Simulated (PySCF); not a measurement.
**C₆ coefficients of unlike pairs at UHF**

Calculated with PySCF 2.14 from the dipole response of each species, C₆(A,B) = (3/π) ∫ α_A(iu) α_B(iu) du, in atomic units, from isotropic polarisabilities. For ions this is the dispersion term alone; charge-induced terms of lower order in 1/R come first.

```csv
species,configuration,basis,relativity,α (bohr³),C₆ (like pair)
Ca²⁺,[Ar] (1S),def2-QZVPPD (11s6p4d3f),none,3.230,10.48
Cr²⁺,[Ar] 3d4 (5D),"aug-cc-pVTZ with one added diffuse shell each of s, p, d, f, g type (9s8p6d4f3g)",none,3.592,10.68
Rn³⁺,[Xe] 4f14 5d10 6s2 6p3 (4S),def2-QZVPPD with the def2 core potential (60 electrons) (8s7p5d4f1g),core potential,11.14,81.06
Co³⁺,[Ar] 3d6 (5D),"aug-cc-pwCVTZ-DK with one added diffuse shell each of s, p, d, f, g type (11s10p8d5f4g)",spin-free X2C,1.618,3.864
```

Estimate C₆ for Cr²⁺ with Ca²⁺.

The integral gives 10.54. The combination rule 2 C_A C_B / (C_A α_B/α_A + C_B α_A/α_B) gives 10.53 and the geometric mean 10.58.

No spin-orbit coupling is included, so Rn³⁺, close to jj coupling, stand for model states.

The other pairs:

| pair | C₆ |
| --- | --- |
| Co³⁺, Cr²⁺ | 6.266 |
| Rn³⁺, Ca²⁺ | 28.74 |
| Co³⁺, Rn³⁺ | 16.57 |
| Co³⁺, Ca²⁺ | 6.164 |
| Rn³⁺, Cr²⁺ | 29.12 |
